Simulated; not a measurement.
C₂H₆BFSi, SMILES `B[Si@@H]1C[C@H]1F`, relaxed with RKS PBE0-D4/def2-TZVP from a PBE-D4/def2-SVP geometry. The force threshold is 0.005 eV/Å; the program also tests the step.

Total charge 0; spin multiplicity 1.

Start:

```xyz
11

B     1.888    0.391    0.910
Si   -0.022    0.584    0.637
C    -1.054   -0.904   -0.058
C    -0.646   -0.005   -1.155
F    -1.613    0.749   -1.753
H     2.548    1.167    1.572
H     2.440   -0.541    0.352
H    -0.948    1.648    1.137
H    -0.606   -1.910   -0.003
H    -2.118   -0.850    0.226
H     0.132   -0.330   -1.868
```

| step | energy (eV) | largest force (eV/Å) | largest move (Å) |
| --- | --- | --- | --- |
| 1 | -13433.2920 | 0.683 | 0.000 |
| 2 | -13433.3405 | 0.496 | 0.025 |
| 3 | -13433.3512 | 0.129 | 0.024 |
| 4 | -13433.3528 | 0.079 | 0.011 |
| 5 | -13433.3535 | 0.029 | 0.012 |
| 6 | -13433.3537 | 0.019 | 0.007 |
| 7 | -13433.3537 | 0.035 | 0.018 |
| 8 | -13433.3538 | 0.014 | 0.004 |
| 9 | -13433.3539 | 0.009 | 0.010 |
| 10 | -13433.3539 | 0.006 | 0.006 |
| 11 | -13433.3539 | 0.002 | 0.003 |

End:

```xyz
11

B     1.877    0.386    0.908
Si   -0.033    0.602    0.585
C    -1.035   -0.891   -0.044
C    -0.635    0.011   -1.145
F    -1.636    0.706   -1.759
H     2.519    1.113    1.604
H     2.432   -0.514    0.349
H    -0.913    1.652    1.142
H    -0.595   -1.881   -0.008
H    -2.085   -0.850    0.227
H     0.105   -0.335   -1.860
```

Run time 36 s (4 threads of an Arm Neoverse V1 on a shared host); peak host memory 0.46 GiB.
